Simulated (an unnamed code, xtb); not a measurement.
One start relaxed at several levels (xtb for GFN2-xTB, else the unnamed code in def2-TZVP; the unnamed code runs restricted): Al(Me)(OSiH3)2, start shape: pyramidal, angles summing to 284°.

```xyz
15

Al     0.7836     0.7819     1.0708
C      1.8868    -0.7768     0.5323
H      1.2789    -1.5686     0.0944
H      2.4218    -1.1888     1.3888
H      2.6420    -0.4889    -0.1997
O     -0.6263    -0.1132     1.2612
Si    -1.9635    -1.0251     1.4083
H     -1.8270    -1.7872     2.6516
H     -2.0607    -1.9058     0.2439
H     -3.0886    -0.0874     1.4647
O      0.4330     1.2471    -0.5060
Si     0.0976     1.6441    -2.0475
H      1.2675     1.2884    -2.8542
H     -0.1498     3.0896    -2.0650
H     -1.0956     0.8907    -2.4438
```
Charge 0, spin multiplicity 1.

Bonds are judged by distance (1.2 times the sum of covalent radii, 1.32 for bridging hydrogen, 1.5 where pieces are held stiffly; atoms across a flat four-ring of two O, N, S or halogen bridges, and doubly bridged s-block atoms, are not joined).

```
level                                                    first stationary point  lowering from it (kcal/mol)              final structure  point group  Al–C bonds (Å)  Al–O bonds (Å)  O–Si bonds (Å)  lowest mode (cm⁻¹)  rough cost (core-s, shared machine)
--------  ---------------------------------------------------------------------  ---------------------------  ---------------------------  -----------  --------------  --------------  --------------  ------------------  -----------------------------------
GFN2-xTB            not proven a minimum (small imaginary modes left: 13i cm⁻¹)                          0.0  same bonds, trigonal planar           C1           1.986           1.681           1.627                 13i                                    -
PBE       very flat minimum (lowest mode 6i cm⁻¹; its symmetry is not resolved)                          0.0  same bonds, trigonal planar           C1           1.944           1.700           1.641                  6i                                 1000
PBE0      very flat minimum (lowest mode 15 cm⁻¹; its symmetry is not resolved)                          0.0  same bonds, trigonal planar           C1           1.933           1.683  1.622 to 1.623                  15                                 2000
```
